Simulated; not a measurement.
The gradient vanishes at this geometry of Al(OH)3.

```xyz
7

Al     0.1122    -0.1275     0.0941
O     -1.0346    -1.3757     0.1736
H     -1.9213    -1.3126    -0.1847
O     -0.1393     1.3959    -0.6221
H     -0.9559     1.6725    -1.0412
O      1.6208    -0.4560     0.7939
H      2.3183     0.2035     0.7863
```
Charge 0, spin multiplicity 1.

### Question
A frequency calculation with frozen-core MP2/def2-TZVP, restricted follows. What does it show?

### Answer
Minimum. Harmonic wavenumbers (cm⁻¹): 230, 230, 240, 296, 323, 351 (the lowest ones). Another start of this set ends 1.67 kcal/mol lower at this level (same bonds; that end against this one: another conformation or arrangement; C3h).
